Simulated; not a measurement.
Several settings on one geometry of Sn(NCO)H3 (CH₃NOSn) (that of the charge 0 singlet, r2SCAN-D4/def2-SVP). The program on 2 threads of AMD EPYC 7R13 on a shared host; times are rough.

```xyz
7

Sn   -0.018    0.019   -1.163
N    -0.180    0.261    0.849
C     0.005    0.004    2.011
O     0.155   -0.201    3.161
H     1.653   -0.018   -1.513
H    -0.806    1.383   -1.811
H    -0.808   -1.448   -1.534
```

Totals from different functionals, basis sets or treatments of relativity can't be compared as stabilities.

In the def2 sets Sn takes a core potential; there is no spin–orbit coupling.

The spins typed aren't always the lowest for that charge.

(1) Give the basis size and estimate the energy, ⟨S²⟩ and time of these runs.

```tsv
run	method	charge	state	further keys
1	UKS r2SCAN50/def2-SVPD	1	doublet	scf: {omitted_lower_state_checks: [starts]}; forces asked
2	RKS ωPBEh/def2-TZVP	0	singlet	final_grid: {core_spheres: 8, valence_spheres: 7, degree: 23}; scf: {omitted_lower_state_checks: [starts]}
3	RKS B97/def2-TZVPP	0	singlet	nuclear_model: gaussian; scf: {omitted_lower_state_checks: [starts]}
4	RKS r2SCAN-rVV10/STO-3G	0	singlet	scf: {omitted_lower_state_checks: [starts]}; forces asked
```

Answers

(1) 
```tsv
run	functions	energy (Eh)	⟨S²⟩	wall time
1	119	-383.5502	0.82	26 s
2	161	-384.0855	–	1.9 s
3	185	-384.2235	–	4.2 s
4	45	-6132.9955	–	2.1 s
```
